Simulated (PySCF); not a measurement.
Computed IR spectrum (relative IR intensity) of a molecule C₅H₆O₂. The structure is a stationary point at PBE-D3(BJ)/def2-SVP. The values are those of a single conformer. Level of theory: PBE-D3(BJ)/def2-SVP (PySCF). Harmonic, unscaled wavenumbers; measured fundamentals usually lie a few per cent lower.

ν (cm⁻¹): 66 (vw), 215 (vw), 375 (vw), 526 (m), 586 (m), 666 (m), 799 (w), 849 (w), 878 (m), 907 (w), 945 (w), 959 (vw), 1022 (m), 1125 (w), 1199 (m), 1225 (w), 1266 (w), 1313 (m), 1370 (w), 1388 (w), 1578 (w), 1773 (vs), 3037 (vw), 3113 (vw), 3150 (vw) (against the strongest line: vs over 80 %, s over 45 %, m over 15 %, w over 4 %, vw less)

**Question.** Which molecule gave these data?
A) CC(=O)[C@H]1C=CO1
B) C=C1CC(=O)CO1
C) O=C[C@@H]1C=CCO1
D) C=C1O[C@H](C)C1=O

**Answer.** A, CC(=O)[C@H]1C=CO1
